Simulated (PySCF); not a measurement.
**Removing the step error of a finite difference**

System: C4H12O2Si (SMILES CCCC[SiH](O)O), singlet, geometry from GFN2-xTB, atoms displaced at random by about 0.03 Å a coordinate. Level: PBE/STO-3G, gradient (PySCF). Sums are taken with unrounded values, so a last digit can differ.

Central differences of the energy along x of atom 11 gave a gradient component of -0.004745 Eh/bohr at step 0.05 and -0.004887 Eh/bohr at step 0.2 (atomic units).

Q: Extrapolate to zero step.

A: The leading error of a symmetric difference goes as h², so A(h) = A0 + c h². Then c = (-0.004887 - (-0.004745))/(0.2² - 0.05²) = -0.00377 (atomic units) and A0 = -0.004745 - c × 0.05² = -0.004736 Eh/bohr. The analytic value from the same program and level (with grid response) is -0.004736 Eh/bohr: the smaller step missed it by -0.000010, the extrapolation by 0.000000.
